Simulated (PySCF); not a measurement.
# Property card for In(NMe2Et)Cl3 (`CC[N](C)(C)->[In]([Cl])([Cl])[Cl]`)

Compound: In(NMe2Et)Cl3, C4H11Cl3InN.
Cartesian coordinates in Å at the PBE0-D3(BJ)/def2-SVP level; atoms count from 1:
```xyz
20
C4H11Cl3InN angstrom
In     0.2856    0.0552   -2.1289
N      0.3994   -0.1409    0.1495
C      1.3759   -1.2088    0.4093
C      0.8888    1.1435    0.6656
C     -0.9101   -0.5362    0.7212
C     -2.0203    0.4800    0.5652
H      1.5372   -1.3273    1.4945
H      2.3272   -0.9661   -0.0833
H      0.9955   -2.1528   -0.0053
H      0.2150    1.9540    0.3593
H      0.9650    1.1197    1.7667
H      1.8814    1.3407    0.2372
H     -1.1904   -1.4734    0.2166
H     -0.7498   -0.7694    1.7910
H     -2.9594    0.0296    0.9165
H     -2.1652    0.7827   -0.4823
H     -1.8480    1.3897    1.1582
Cl     2.6003    0.2107   -2.5700
Cl    -0.9079    2.0418   -2.5280
Cl    -0.8577   -1.9585   -2.5539
```

**PBE0-D3(BJ)/def2-SVP geometry optimisation, gas phase, def2 core potentials past Kr (PySCF)**

- Point group: C1
- Rotational constants A, B, C: 0.707, 0.602, 0.572 GHz

From wB97X-D/def2-SVPD ground state and vertical TDDFT (core frozen in the response) (PySCF):

* Dipole moment: 6.63 D
* HOMO energy: -10.48 eV
* LUMO energy: -0.16 eV
* HOMO–LUMO gap: 10.32 eV
* Lowest singlet excitation: 5.84 eV (212 nm, f = 0.003)
* Strongest line among the 10 lowest singlet transitions: S9 at 7.63 eV (162 nm, f = 0.232)
* Lowest triplet excitation (Tamm–Dancoff): 5.51 eV
* Static isotropic polarisability: 131.2 au

PBE0/pcSseg-1 (def2-TZVP on In) ground state and GIAO shieldings (PySCF):

* Lowest Mulliken atomic charge: -0.77 e on N2
* Highest Mulliken atomic charge: +0.83 e on In1
* 13C chemical shifts (computed TMS as zero) by class: 55.7 (C5), 44.6 (C3/C4), 13.9 (C6) ppm
* 1H chemical shifts (computed TMS as zero) by class: 2.66 (H13/H14), 2.53 (H7/H8/H9/H10/H11/H12), 1.50 (H15/H16/H17) ppm
* Isotropic shieldings of nuclei other than C and H, by class: 202 (N2), 974 (Cl18/Cl19/Cl20) ppm
* Mayer bond orders between heavy atoms: In1–N2 0.36, In1–Cl18 0.93, In1–Cl19 0.93, In1–Cl20 0.93, N2–C3 0.91, N2–C4 0.90, N2–C5 0.88, C5–C6 1.08

Monoisotopic mass from the formula: 292.8996 u.

With B = h/(8π²I), that is 505.379 GHz u Å² over I, the principal moments of inertia are 714.7, 839.9 and 883.6 u Å² (most abundant isotopes); the inertial defect Ic − Ia − Ib is -671.0 u Å² (zero for a rigid planar frame, negative otherwise). In wavenumbers S1 is 47100 cm⁻¹ (1 eV = 8065.54 cm⁻¹). No computed singlet falls in the visible range (750 to 380 nm, 1.65 to 3.26 eV); S1 lies 2.58 eV above its blue end. The vertical singlet–triplet gap S1 − T1 is 0.33 eV (TDDFT singlet less Tamm–Dancoff triplet; S1: HOMO−1→LUMO, weight 0.49, beside HOMO→LUMO, weight 0.45; T1: HOMO→LUMO, weight 0.70). The polarisability is 19.44 Å³ as a volume (1 au = 0.148185 Å³). The rotational constants make it an asymmetric top with κ = (2B − A − C)/(A − C) = -0.6, nearer the prolate limit (−1). The dipole matches unit charges of opposite sign 1.38 Å apart (1 e·Å = 4.8032 D).

One conformer (not necessarily the lowest) at the PBE0-D3(BJ)/def2-SVP geometry, without solvent or vibrations. Atoms past krypton carry effective core potentials; spin–orbit coupling is left out. Atoms bound to In lack the heavy atom's spin–orbit term in their shielding, so their NMR values are less reliable. NMR classes are plain means over equivalent atoms (diastereotopic ones count apart unless rotation or inversion swaps them), as if these changed places fast; in this geometry the members of some classes differ.

Wall-clock times with 20 atoms in the input: PBE0/pcSseg-1 In:def2-TZVP NMR shielding, 3.9 min; TDDFT wB97X-D/def2-SVPD, 6.4 min; PBE0-D3(BJ)/def2-SVP geometry optimisation, 22 min. They ran on one thread of Intel Xeon at 2.5 GHz. The times give a sense of scale, and aren't a controlled comparison. The hosts were shared, so the times are rough.
